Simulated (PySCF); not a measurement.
W(O)(NH)(NH2)(Me) (CH6N2OW), SMILES [CH3][W](=[NH])([NH2])=[O], multiplicity 1.

Geometry optimised at B3LYP-D3(BJ)/def2-SVP. The multiplicity is an assumed one; no other spin state was optimised. The structure was generated by enumeration; whether it is a known compound was not checked. The def2 effective core potentials stand for the cores of W; spin–orbit coupling is left out. One conformer was computed; it need not be the lowest.

Two levels are set side by side: PBE/def2-TZVP (PySCF) and HF/def2-TZVP (PySCF). Same geometry, gas phase. Differences are taken from unrounded values.

```json
[
 {"quantity": "orbital gap (eV)", "HF": "13.34", "PBE": "4.34", "PBE minus HF": "-9.00"},
 {"quantity": "highest occupied level (eV)", "HF": "-11.05", "PBE": "-6.42", "PBE minus HF": "4.63"},
 {"quantity": "lowest empty level (eV)", "HF": "2.29", "PBE": "-2.08", "PBE minus HF": "-4.37"},
 {"quantity": "dipole moment (D)", "HF": "3.08", "PBE": "2.68", "PBE minus HF": "-0.40"},
 {"quantity": "mean polarisability (bohr³)", "HF": "66.1", "PBE": "72.6", "PBE minus HF": "6.5"}
]
```

PBE's occupied levels lie high since its potential decays too fast outside the molecule; exact exchange lowers them and widens the gap. Loosely held outer electrons make PBE densities more polarisable. Differences between two approximate levels are no errors against the true value.

Rough cost on one machine, each run with all the roots and properties that it gave: HF against PBE about 1/3.
